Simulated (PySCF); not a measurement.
## Fm(62+): ionisation energy

Fm(62+) [Kr] 4d2 [4d3/2^2, M_J = 2] → Fm(63+) [Kr] 4d1 [4d3/2^1, M_J = 3/2], as a difference of total energies. All numbers are calculated (PySCF 2.14, the two-component X2C-1e Hamiltonian, in an even-tempered Gaussian basis (16 s from 11 bohr⁻², ratio 2.8; 14 p from 15 bohr⁻², ratio 2.8; 9 d from 15 bohr⁻², ratio 2.8; 3 f from 53 bohr⁻², ratio 3)). Correlated levels: [Ar] 3d10 frozen; the 90 highest virtual spinors dropped. "Screened" scales the spin-orbit matrix elements by Boettger's factors to mimic the two-electron term; Breit and QED terms are absent.

```csv
method,ionisation energy (eV)
GHF (spin-free),4108.2
GMP2 (spin-free),4107.9
GHF (screened spin-orbit),4159.6
GMP2 (screened spin-orbit),4159.6
```

Breit and QED terms and the two-electron picture change are absent.

The spin-free rows relax to the high-spin LS determinant and lack the spin-orbit shift.

The labels give the starting determinants; with spin-orbit coupling the two ends relaxed to ⟨J²⟩ = 6.00, ⟨L²⟩ = 10.27, ⟨S²⟩ = 1.78 and ⟨J²⟩ = 3.75, ⟨L²⟩ = 6.32, ⟨S²⟩ = 1.07.

For comparison: 4160 ± 15 eV (theoretical estimate listed by NIST; NIST Atomic Spectra Database, ionization energies).
